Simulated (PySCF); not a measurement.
## Name the molecule from its bond curve

A diatomic of charge 0 contains Ac. Its triplet curve at PBE0 in a double-zeta basis (spin-free X2C with a Gaussian nucleus, PySCF), in eV from the separated fragments:

(R (Å), E (eV)): (1.817, -2.953), (1.898, -3.435), (1.958, -3.608), (2.019, -3.656), (2.080, -3.604), (2.160, -3.417)

The fit gives ωe = 751 cm⁻¹ and the rotational constant Bₑ = 0.3147 cm⁻¹.

Task: Which atom is the partner?

Result: The minimum lies at 2.015 Å, so the reduced mass is 16.8576 u Å² cm⁻¹/(Bₑ·Re²) = 13.19 u. With Ac at 227.03 u the partner weighs about 14.0 u: N. The molecule is AcN.

These are scalar-relativistic numbers at best; spin–orbit coupling would shift them, the dissociation energy most. With d or f electrons several states lie close, and the lowest PBE0 determinant need not be the measured ground state.
